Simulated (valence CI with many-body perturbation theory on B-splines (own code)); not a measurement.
**E1 transitions of Fm95+**

Level of theory: configuration interaction combined with many-body perturbation theory (CI+MBPT): three valence electrons over a frozen Dirac-Fock core [He], radial functions for each j: 11 s, 11 p, 10 d, 8 f, 5 g, 2 h, with the one-electron correlation potential Σ1 (screened to all orders), the two-electron term Σ2, the three-electron term Σ3, Breit, model QED; selected single and double excitations, second order for the rest, scaled by the run's own slope (own B-spline code, finite nucleus).

The last digits are not significant, and no measured levels were compared; by estimate large intervals hold to a few tenths of a per cent, small ones and those within an open d or f shell to about a per cent.

Lines 51 to 100 of 560 in falling wavelength, among levels below 2586.5 Ry, chosen from the strongest by gf and those to the six lowest levels. Wavelengths and rates use the calculated energies. Electric multipoles are in the length gauge, E1 and E2 with the static RPA response of the core. Weak lines are less certain than strong ones. Lines between different terms over intervals too small for the method are left out, as are lines whose strength nearly cancels.

Levels are named by their leading jj configuration (3d3/2^4 stands for four electrons in 3d with j = 3/2), which in mixed levels can hold well under half, so a name can repeat and another be missing. Letters in brackets count levels of one name in rising energy.

```tsv
λ vac (nm)	Upper	Lower	A (s⁻¹)	log gf	Branch %
3.024	(2s 2p1/2 5p3/2) J=3/2 [a]	(2s 2p1/2 5s) J=1/2 [a]	2.96e+12	0.21	0.9
3.017	(2s^2 5p3/2) J=3/2	(2s^2 5s) J=1/2	3.00e+12	0.21	1.8
3.011	(2s 2p1/2 5p3/2) J=5/2	(2s 2p1/2 5s) J=3/2	2.95e+12	0.38	1.9
3.007	(2s 2p1/2 5p3/2) J=3/2 [b]	(2s 2p1/2 5s) J=3/2	1.35e+12	-0.13	0.3
2.510	(2p1/2 2p3/2 3d5/2) J=5/2 [b]	(2p1/2 2p3/2 3p3/2) J=3/2 [b]	3.37e+11	-0.72	0.0
2.492	(2p1/2 2p3/2 3d5/2) J=7/2 [b]	(2p1/2 2p3/2 3p3/2) J=5/2 [b]	2.95e+11	-0.66	0.0
2.490	(2s 2p1/2 3d5/2) J=7/2	(2s 2p1/2 3p3/2) J=5/2	5.12e+11	-0.42	0.0
2.489	(2s 2p3/2 3d5/2) J=7/2 [a]	(2s 2p3/2 3p3/2) J=5/2 [a]	4.26e+11	-0.50	0.0
2.488	(2s 2p1/2 3d5/2) J=5/2 [a]	(2s 2p1/2 3p3/2) J=3/2 [a]	5.30e+11	-0.53	0.0
2.479	(2p1/2 2p3/2 3d5/2) J=7/2 [a]	(2p1/2 2p3/2 3p3/2) J=5/2 [a]	5.36e+11	-0.40	0.1
2.478	(2s 2p3/2 3d5/2) J=9/2	(2s 2p3/2 3p3/2) J=7/2	5.43e+11	-0.30	15.1
2.477	(2s 2p3/2 3d5/2) J=5/2 [b]	(2s 2p3/2 3p3/2) J=3/2 [b]	4.70e+11	-0.59	0.0
2.463	(2s 2p1/2 3d5/2) J=5/2 [b]	(2s 2p1/2 3p3/2) J=3/2 [b]	4.68e+11	-0.59	0.0
2.458	(2p1/2 2p3/2 3d5/2) J=9/2	(2p1/2 2p3/2 3p3/2) J=7/2	5.17e+11	-0.33	0.1
2.449	(2s^2 3d5/2) J=5/2	(2s^2 3p3/2) J=3/2	5.83e+11	-0.50	0.0
2.438	(2s 2p3/2 3d5/2) J=7/2 [b]	(2s 2p3/2 3p3/2) J=5/2 [b]	5.92e+11	-0.37	0.0
2.398	(2p1/2 2p3/2 3d5/2) J=5/2 [a]	(2p1/2 2p3/2 3p3/2) J=3/2 [a]	3.58e+11	-0.73	0.0
2.068	(2p1/2^2 2p3/2) J=3/2	(2s 2p1/2 2p3/2) J=5/2	1.48e+11	-1.42	0.1
1.588	(2s 2p1/2 4d3/2) J=3/2 [b]	(2s 2p1/2 4p1/2) J=1/2 [b]	3.92e+12	-0.23	0.1
1.581	(2s 2p1/2 4d3/2) J=1/2	(2s 2p1/2 4p1/2) J=1/2 [b]	6.08e+12	-0.34	0.2
1.564	(2s^2 4d3/2) J=3/2	(2s^2 4p1/2) J=1/2	7.32e+12	0.03	0.2
1.562	(2p1/2^2 4d3/2) J=3/2	(2p1/2^2 4p1/2) J=1/2	7.29e+12	0.03	0.9
1.560	(2s 2p1/2 4d3/2) J=3/2 [a]	(2s 2p1/2 4p1/2) J=1/2 [a]	7.18e+12	0.02	0.4
1.559	(2s 2p1/2 4d3/2) J=5/2	(2s 2p1/2 4p1/2) J=3/2	7.33e+12	0.20	0.9
1.545	(2s 2p1/2 4d3/2) J=3/2 [b]	(2s 2p1/2 4p1/2) J=3/2	3.37e+12	-0.32	0.1
1.537	(2s 2p1/2 4p3/2) J=3/2 [b]	(2s 2p1/2 4s) J=1/2 [b]	4.92e+12	-0.16	0.7
1.534	(2s 2p1/2 4p3/2) J=1/2	(2s 2p1/2 4s) J=1/2 [b]	7.81e+12	-0.26	0.8
1.521	(2p1/2^2 4p3/2) J=3/2	(2p1/2^2 4s) J=1/2	8.99e+12	0.10	1.1
1.518	(2s 2p1/2 4p3/2) J=3/2 [a]	(2s 2p1/2 4s) J=1/2 [a]	9.00e+12	0.10	2.0
1.516	(2s^2 4p3/2) J=3/2	(2s^2 4s) J=1/2	9.22e+12	0.10	4.5
1.514	(2s 2p1/2 4p3/2) J=5/2	(2s 2p1/2 4s) J=3/2	9.17e+12	0.28	4.7
1.511	(2s 2p1/2 4p3/2) J=3/2 [b]	(2s 2p1/2 4s) J=3/2	4.14e+12	-0.25	0.6
0.6657	(2s 2p1/2 3d3/2) J=3/2 [b]	(2s 2p1/2 3p1/2) J=1/2 [b]	1.28e+13	-0.47	0.2
0.6646	(2p1/2 2p3/2 3d3/2) J=5/2 [b]	(2p1/2 2p3/2 3p1/2) J=3/2 [b]	1.18e+13	-0.33	0.2
0.6641	(2p1/2 2p3/2 3d3/2) J=3/2 [b]	(2p1/2 2p3/2 3p1/2) J=3/2 [b]	1.37e+13	-0.44	0.2
0.6637	(2s 2p1/2 3d3/2) J=1/2	(2s 2p1/2 3p1/2) J=1/2 [b]	1.78e+13	-0.63	0.2
0.6582	(2p1/2 2p3/2 3d3/2) J=1/2 [b]	(2p1/2 2p3/2 3p1/2) J=3/2 [b]	1.62e+13	-0.68	0.2
0.6506	(2s 2p3/2 3d3/2) J=5/2 [a]	(2s 2p3/2 3p1/2) J=3/2 [a]	1.10e+13	-0.38	0.2
0.6493	(2s 2p3/2 3d3/2) J=5/2 [a]	(2s 2p3/2 3p1/2) J=5/2	1.26e+13	-0.32	0.2
0.6485	(2s 2p3/2 3d3/2) J=3/2 [b]	(2s 2p3/2 3p1/2) J=3/2 [b]	1.01e+13	-0.60	0.1
0.6482	(2s 2p3/2 3d3/2) J=3/2 [b]	(2s 2p3/2 3p1/2) J=1/2	1.28e+13	-0.49	0.2
0.6471	(2s^2 3d3/2) J=3/2	(2s^2 3p1/2) J=1/2	2.32e+13	-0.23	0.3
0.6470	(2s 2p3/2 3d3/2) J=3/2 [a]	(2s 2p3/2 3p1/2) J=3/2 [a]	1.91e+13	-0.32	0.3
0.6463	(2p1/2^2 3d3/2) J=3/2	(2p1/2^2 3p1/2) J=1/2	2.41e+13	-0.22	2.2
0.6462	(2s 2p3/2 3d3/2) J=7/2	(2s 2p3/2 3p1/2) J=5/2	2.37e+13	0.07	0.4
0.6460	(2p1/2 2p3/2 3d3/2) J=5/2 [a]	(2p1/2 2p3/2 3p1/2) J=5/2	6.17e+12	-0.64	0.6
0.6451	(2s 2p3/2 3d3/2) J=5/2 [b]	(2s 2p3/2 3p1/2) J=3/2 [b]	2.26e+13	-0.07	0.4
0.6438	(2s 2p1/2 3d3/2) J=3/2 [a]	(2s 2p1/2 3p1/2) J=1/2 [a]	2.30e+13	-0.24	1.2
0.6437	(2p1/2 2p3/2 3p3/2) J=3/2 [a]	(2p1/2 2p3/2 3s) J=3/2 [b]	1.86e+13	-0.34	1.4
0.6432	(2p1/2 2p3/2 3d3/2) J=5/2 [a]	(2p1/2 2p3/2 3p1/2) J=3/2 [a]	1.76e+13	-0.18	1.7
```

**Question.** How does gf follow from A for the line at 0.6432 nm?

**Answer.** gf = 1.4992 × (2J+1)_upper × A / σ², with σ = 15548340 cm⁻¹ and 2J+1 = 6: gf = 0.654.

Time and hardware: the calculation behind this took 73 s of wall time on one thread of Arm Neoverse V2. The host was shared, so the time is rough.
